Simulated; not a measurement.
Input (CAM-B3LYP/def2-TZVPD):

Input:
```yaml
crystal:
  periodic: [false, false, false]
  atoms:
    - {symbol: K, position_ang: [-0.00000000, -0.00000000, -1.27568738]}
    - {symbol: Cl, position_ang: [0.00000000, 0.00000000, 1.42576825]}
basis:
  gaussian:
    orbitals: def2-TZVPD
hamiltonian:
  xc: {name: CAM-B3LYP}
magnetization: {spin_polarized: true, initial_magnetization: 2}
```

Output:

```
WARN dft: RAYON_NUM_THREADS=1 ignored (pool sized by the plan → 1); use --threads N
Functional definition: CAM-B3LYP
integrals: 0.03 GiB planned
664 factors; their error is unknown
integrals: 0.06 GiB planned
203 factors; integrals over basis functions are off by at most 4.3e-5 eV
mean field: 0.37 GiB planned
mean field evaluation 1: about -28846.0694 eV, gradient 4.7e0 eV
mean field evaluation 2: about -28846.1993 eV, gradient 1.2e0 eV
mean field evaluation 4: about -28846.2135 eV, gradient 1.1e-1 eV
mean field evaluation 8: about -28846.2975 eV, gradient 2.4e-2 eV
mean field evaluation 16: about -28846.2975 eV, gradient 3.6e-5 eV
mean field evaluation 32: about -28846.1660 eV, gradient 1.8e0 eV
mean field -28846.29750085 eV, -1060.0818804334 hartree, gradient 9.7e-6 eV, S^2 2.003343; 5 other end points of the search recorded, 0 dependent functions left out
reference -28846.29758784 eV, -1060.0818836305 hartree; 19, 17 occupied and 63, 65 virtual orbitals, 664 factors
Total energy: -28846.29758784 eV, -1060.0818836305 hartree
```
